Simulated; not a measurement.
Values are calculated unless marked as measured or tabulated.
Exchange energies: the exact (Fock) value of the Kohn-Sham orbitals and density-functional approximations, as 100 (|E| - |E exact|)/|E exact|, negative where the magnitude is too small. Species: Zr39+ 1s1; Mo [Kr] 4d5 5s1; Bh [Rn] 5f14 6d5 7s2; K4+ [Ne] 3s2 3p3. Code: a radial shooting solver on a logarithmic mesh with Libxc functionals. Model: non-relativistic Kohn-Sham, r2SCAN, spin-polarised, spherical densities, point nucleus; meta-GGA in the generalised Kohn-Sham scheme. Every spin shell is full or empty, so the densities are truly spherical. Functionals are evaluated on that one density, not self-consistently.

functional          Zr39+        Mo        Bh       K4+
exact (hartree)  -12.4981  -119.853  -553.145  -31.1579
LDA                -14.23     -5.19     -3.34     -7.75
B88                 -0.87     +0.06     +0.04     -0.04
PBE                 -2.09     -0.41     -0.34     -0.58
PBEsol              -6.33     -2.39     -1.61     -3.43
revPBE              -0.63     -0.25     -0.27     -0.18
B86b                -1.15     +0.04     -0.04     +0.03
G96                 -0.41     +0.35     +0.46     +0.08
EV93                +3.69     -0.15     -0.59     +1.04
SCAN                0.00     +0.24     -0.03     +0.26
MS2                 0.00     -0.49     -0.69     +0.03
TASK                0.00     -2.32     -1.63     -2.97
MVS                 0.00     +0.07     +0.03     -0.24

Cost: 4 timed runs behind this needed 0.04 to 0.36 s of wall time each, on one thread (processor not recorded).
